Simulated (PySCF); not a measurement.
C2H8BNO, SMILES CNBOC. Atoms are numbered in the order given.

```xyz
13

B      0.8090     0.0090     0.0000
H      1.9491    -0.4196     0.0000
N     -0.2806    -0.8922     0.0000
C     -0.1833    -2.3374     0.0000
H     -1.2397    -0.5374     0.0000
H     -0.6572    -2.7953    -0.8971
H     -0.6572    -2.7953     0.8971
H      0.8839    -2.6315     0.0000
O      0.6639     1.3791     0.0000
C     -0.6116     1.9802     0.0000
H     -1.2069     1.7040     0.9021
H     -0.4872     3.0818     0.0000
H     -1.2069     1.7040    -0.9021
```

Geometry optimised at PBE-D3(BJ)/def2-SVP. The structure was generated by enumeration, and PubChem lists no compound with its InChIKey, so it may never have been made. Other conformers were not sampled.

Two levels are set side by side: PBE/pcSseg-1 (PySCF) and PBE0/pcSseg-1 (PySCF). GIAO shifts against BF3 (¹¹B), H2O (¹⁷O), NH3 (¹⁵N), TMS (¹H), TMS (¹³C) at the same level; non-relativistic, no solvent, atoms listed together averaged. Differences are taken from unrounded values.

| quantity | PBE |
|---|---|
| δ(¹¹B) of B1 (ppm) | 14.2 |
| δ(¹H) of H2 (ppm) | 4.68 |
| δ(¹⁵N) of N3 (ppm) | 100.3 |
| δ(¹³C) of C4 (ppm) | 37.8 |
| δ(¹H) of H5 (ppm) | 3.06 |
| δ(¹⁷O) of O9 (ppm) | 110.0 |
| δ(¹³C) of C10 (ppm) | 56.2 |

**Question.** These are the PBE values. What does PBE0 give? (An estimate is asked for; the answer gives what the named calculation found.)

**Answer.** 
```
quantity             PBE0  PBE minus PBE0
-------------------  ----  --------------
δ(¹¹B) of B1 (ppm)   15.6            -1.4
δ(¹H) of H2 (ppm)    4.62            0.05
δ(¹⁵N) of N3 (ppm)   91.6             8.7
δ(¹³C) of C4 (ppm)   36.6             1.2
δ(¹H) of H5 (ppm)    2.94            0.12
δ(¹⁷O) of O9 (ppm)   94.3            15.7
δ(¹³C) of C10 (ppm)  54.8             1.4
```

Rough cost on one machine, each run with all the roots and properties that it gave: PBE0 against PBE within a factor of 2.
